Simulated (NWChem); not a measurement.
```csv
,SMILES,formula,geometry optimised at
A,C[Si@@H](O)C=O,C2H6O2Si,PBE0/def2-SVP
B,CO[Si]OC,"C2H6O2Si, singlet",PBE0/def2-SVP
C,FB1C=NCO1,C2H3BFNO,PBE0/def2-SVP
D,CB(C)O,C2H7BO,PBE0/def2-SVP
```

Question: Rank by dipole moment, lowest first, as NWChem gives it at PBE/def2-SVP. Flexible species stand in one conformer each, which need not be the lowest.

Answer: C (0.84 D), D (1.40 D), B (1.76 D), A (2.11 D)
